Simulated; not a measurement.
A set of 12 reactions (ligand exchange), with CCSD(T)/CBS values in kJ/mol:

```
                                                                                 reaction      ΔE
                                  `OC(O)=[CH][SnH3]` + `CCN` → `CC[NH][SnH3]` + `C=C(O)O`     6.3
                         `[OH][Ga]([F])[O][SiH3]` + H₂S → `[OH][Ga]([F])[SH]` + `O[SiH3]`   -23.8
                                    `[SiH3][AlH][GeH3]` + PH₃ → `[SiH3][AlH][PH2]` + GeH₄   -22.8
     `[AlH2][SiH2]C[SiH3]` + `[OH][AlH][SiH3]` → `[AlH2][SiH2][O][AlH][SiH3]` + `C[SiH3]`  -137.5
                               `C[NH][GeH]([F])[Cl]` + H–F → `[F][GeH]([F])[Cl]` + CH₃NH₂   -33.4
                                        `BO[SiH](S)Cl` + `CCCO` → `BOCCC` + `O[SiH](S)Cl`   -21.4
            `[SiH3][CH2][GaH][Cl]` + `OC(O)=[Se]` → `OC(=[Se])O[SiH3]` + `[CH3][GaH][Cl]`   -76.4
                        `CC(C)[Te]B(O)O` + `[OH][GeH3]` → `OB(O)[O][GeH3]` + `CC(C)[TeH]`   -90.5
                `[SiH3][CH2][AlH][Br]` + `C=C(O)Cl` → `C=C(Cl)O[SiH3]` + `[CH3][AlH][Br]`   -77.2
                                      `C=C[SiH2]B(O)Cl` + `BS` → `BSB(O)Cl` + `C=C[SiH3]`   -60.0
`[F][SnH]([F])[O][SiH3]` + `[NH2][InH][OH]` → `[OH][InH][NH][SiH3]` + `[OH][SnH]([F])[F]`    39.0
                     `OC1=NC[SiH]1[AlH2]` + `N=C=CO` → `N=C=C[O][AlH2]` + `OC1=NC[SiH2]1`  -138.3
```

Program: an electronic-structure code. Geometries: PBE0-D4/def2-TZVP. ΔE: electronic, gas phase. CBS: MP2 limit from def2 TZ/QZ plus the TZ coupled-cluster correction, frozen cores. This one scheme is used for every species. Functionals use def2-TZVPP. B3LYP here is the variant with VWN-RPA as its local correlation; programs differ in this. def2 core potentials past Kr. For Br, Ga, Ge, In, Se, Sn, Te outer-core shells are correlated without core-valence functions, which leaves a few kJ/mol of doubt a bond. Scalar relativity is left out up to krypton. Each species was taken in one conformer, which may not be the lowest. Close contacts that the SMILES don't draw, and that count in the energies: H···Al 1.82 Å in `[AlH2][SiH2][O][AlH][SiH3]`.

(1) Give the mean, mean absolute and largest difference (level minus CCSD(T)/CBS, kJ/mol) for: PBE-D4, r2SCAN-D4, PBE0-D4, B3LYP-D4, PBE, r2SCAN, B3LYP, HF/def2-TZVPP, SCS-MP2/def2-TZVPP, CCSD/def2-TZVPP, CCSD(T)/def2-TZVPP, SCS-MP2/def2-QZVPP, MP2/CBS(def2), CCSD/CBS(def2). (Best estimate.)

The largest T1 diagnostic in the set is 0.016, for `[NH2][InH][OH]` (customary mark 0.02).

CCSD(T)/CBS is a level of theory with its own doubt, and the functionals carry their triple-zeta basis error, so these figures describe this set and don't rank the functionals.

## Answers

(1) The calculation gave: 
```
             level  mean  mean absolute  largest
            PBE-D4   2.5            7.9     22.0
         r2SCAN-D4  -2.6            4.1    -13.5
           PBE0-D4   1.7            5.6     16.8
          B3LYP-D4  -1.8            3.2     -9.5
               PBE   1.9            8.3     21.9
            r2SCAN  -2.9            4.4    -15.3
             B3LYP  -2.7            5.2    -19.5
     HF/def2-TZVPP  -5.3           13.2    -33.3
SCS-MP2/def2-TZVPP  -2.0            4.3    -11.4
   CCSD/def2-TZVPP  -0.2            3.3    -11.3
CCSD(T)/def2-TZVPP   0.1            2.1      6.4
SCS-MP2/def2-QZVPP  -2.3            4.2    -11.9
     MP2/CBS(def2)  -1.3            3.7     -9.6
    CCSD/CBS(def2)  -0.3            2.0     -5.6
```

Wall times of runs on species here (2 to 16 atoms): PBE-D4/def2-TZVPP single point (48 runs), 0.2 to 12 s each on 2 to 4 threads, plus one NVIDIA H100 GPU for one of the runs; B3LYP-D4/def2-TZVPP single point (48 runs), 0.25 to 19 s each on 2 to 4 threads, plus one NVIDIA H100 GPU for one of the runs; r2SCAN-D4/def2-TZVPP single point (48 runs), 0.45 to 17 s each on 2 to 4 threads, plus one NVIDIA H100 GPU for one of the runs; MP2/def2-QZVPP single point (38 runs), 4.3 to 69 s each on 2 to 4 threads, plus one NVIDIA H100 GPU for 2 of the runs; PBE0-D4/def2-TZVP relaxation (48 runs), 0.6 s to 1.9 min each on 2 to 4 threads, plus one NVIDIA H100 GPU for 2 of the runs; PBE0-D4/def2-TZVP vibrational analysis (37 runs), 1.2 s to 7.1 min each on 2 to 4 threads, plus one NVIDIA H100 GPU for 2 of the runs. They ran on various AMD EPYC, Arm Neoverse and Intel Xeon processors (where recorded). Some hosts and some GPUs were shared, and the program was a development build.
